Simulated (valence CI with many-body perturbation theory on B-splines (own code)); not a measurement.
Which ion has this spectrum?

A relativistic CI+MBPT calculation for an atom or ion with 83 electrons gives these levels (eV):

```csv
J,Parity,E,g
5/2,odd,0.000,0.76
7/2,odd,9.351,0.98
5/2,odd,10.028,0.92
3/2,odd,10.475,0.84
1/2,odd,11.475,-0.07
15/2,odd,12.253,0.99
9/2,odd,12.358,1.01
11/2,odd,13.111,1.00
7/2,even,13.383,0.61
13/2,odd,13.542,0.99
7/2,odd,14.073,1.07
9/2,even,15.229,0.94
9/2,odd,15.406,1.08
5/2,odd,16.187,1.25
```

The energies are calculated, and their last digits are not significant.

(1) Which is it?
A. Lv33+
B. Og35+
C. Fl31+
D. Ts34+

Results:

(1) D. Ts34+, ground level (5f5/2^5) J=5/2.

Run time: the calculation behind this took 22 min (wall time) on one thread of Intel Xeon at 2.3 GHz. The host was shared, so the time is rough.
